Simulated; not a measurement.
Mo15+, 27 electrons, occupied as [Ar] 3d9. Calculated with a radial shooting solver on a logarithmic mesh with Libxc functionals: Dirac Kohn-Sham, BP86, spin-unpolarised, spherical densities, point nucleus; open shells fill j = l - 1/2 first.

Normalised radial functions P(r) = r R(r) (large component), r in bohr:

r          2p1/2    3s1/2   3d3/2
0.001875  0.0152   0.1499  0.0000
0.002346  0.0211   0.1816  0.0000
0.002935  0.0296   0.2189  0.0001
0.003672  0.0418   0.2621  0.0001
0.004593  0.0595   0.3110  0.0002
0.005747  0.0850   0.3649  0.0004
0.00719   0.1218   0.4219  0.0008
0.008995  0.1746   0.4786  0.0014
0.01125   0.2497   0.5292  0.0026
0.01408   0.3549   0.5651  0.0047
0.01761   0.4997   0.5746  0.0086
0.02204   0.6937   0.5425  0.0155
0.02757   0.9452   0.4523  0.0277
0.03449   1.2564   0.2895  0.0488
0.04349   1.6316   0.0384  0.0861
0.05441   2.0159  -0.2700  0.1451
0.06808   2.3689  -0.5995  0.2375
0.08517   2.6159  -0.8704  0.3748
0.1066    2.6748  -0.9753  0.5657
0.1333    2.4882  -0.8102  0.8098
0.1668    2.0614  -0.3315  1.0884
0.2086    1.4825   0.3858  1.3585
0.261     0.8976   1.1339  1.5558
0.3266    0.4406   1.6427  1.6113
0.4086    0.1674   1.7253  1.4842
0.5111    0.0465   1.4012  1.1924
0.6395    0.0088   0.8812  0.8135
0.8       0.0010   0.4170  0.4535
1.001     0.0001   0.1411  0.1962
1.252     0.0000   0.0318  0.0618

2p1/2: eigenvalue -2947.3 eV, 0 radial nodes, <r> = 0.131 bohr, 90 % of the charge inside 0.214 bohr. 3s1/2: eigenvalue -824.12 eV, 2 radial nodes at r = 0.0448, 0.186 bohr, <r> = 0.420 bohr, 90 % of the charge inside 0.619 bohr. 3d3/2: eigenvalue -572.52 eV, 0 radial nodes, <r> = 0.394 bohr, 90 % of the charge inside 0.623 bohr.

The run behind this needed 0.08 s on one thread of Intel Xeon Platinum 8488C. The host was shared with other jobs.
